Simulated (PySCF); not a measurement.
C₅H₁₁NP (charge +1).
Z-matrix (Å and degrees, GFN2-xTB geometry), rows numbered from 1:
```
C 
N   1  1.4552
C   2  1.4594  1  113.98
P   2  1.6535  1  118.89  3   151.13
C   4  1.8103  2  112.53  1   163.61
C   4  1.7924  2  125.18  1   -32.23
C   6  1.3440  4   67.14  2    93.69
H   1  1.0902  2  108.29  3    59.50
H   1  1.0926  2  112.30  3   -60.30
H   1  1.0894  2  110.05  3   177.90
H   3  1.0904  2  108.25  1   -61.61
H   3  1.0921  2  111.94  1    57.92
H   3  1.0881  2  110.50  1   179.80
H   5  1.0904  4  109.28  2   -42.30
H   5  1.0892  4  107.77  2  -161.94
H   5  1.0902  4  110.74  2    78.88
H   6  1.0711  4  152.11  7  -177.44
H   7  1.0714  4  151.17  6   178.68
```

Definitions: NICS(0) = −σiso at the ring centroid; NICS(1) = −σiso and NICS(1)zz = −σzz at ±1 Å along the ring normal z. Level: GIAO PBE0/pcSseg-1 (PySCF, non-relativistic, gas phase) on the GFN2-xTB geometry, one conformer.

Ring bond lengths (Å), with Mayer bond orders in brackets: P4–C6 1.792 (0.99), C6–C7 1.344 (1.50), C7–P4 1.774 (1.08).

Problem. Give the NICS values of each ring in ppm.

Solution. 
```csv
ring,type,NICS(0),"NICS(1), two faces","NICS(1)zz, two faces",rms pucker (Å),"centre to ring atoms, mean (Å)"
P4–C6–C7,"3-membered ring with P; formal bonds 1 double, 2 single",-18.2,-9.8 / -8.8,-16.2 / -12.3,0.00,0.95
```

Problem. What can be read from them?

Solution. 
- P4–C6–C7: mean NICS(1)zz -14.2 ppm, shielded. P4 has four or more neighbours, so the value isn't read as a sign of a π ring current. The two faces differ by 3.9 ppm, so no symmetry operation interchanges them. NICS(0) lies 9 ppm below the mean NICS(1).

Problem. At the first NICS(1) probe listed for ring P4–C6–C7, 1 Å off the ring, how large is the induced field along the normal in 7.05 T applied along it?

Solution. NICSzz × B0 = -16.2 ppm × 7.05 T = -114 μT, against the applied field.

Problem. Give the inner angles of the rings and the Hirshfeld charges of the ring atoms.

Solution. 
- P4–C6–C7: P4 44.3° (+0.466 e), C6 67.1° (-0.015 e), C7 68.6° (-0.017 e); sum 180.0° against 180° for a flat convex ring.

Timing: the PBE0/pcSseg-1 NMR shielding run behind this (18 atoms in its input) needed 30 s of wall time on one thread (processor not recorded).
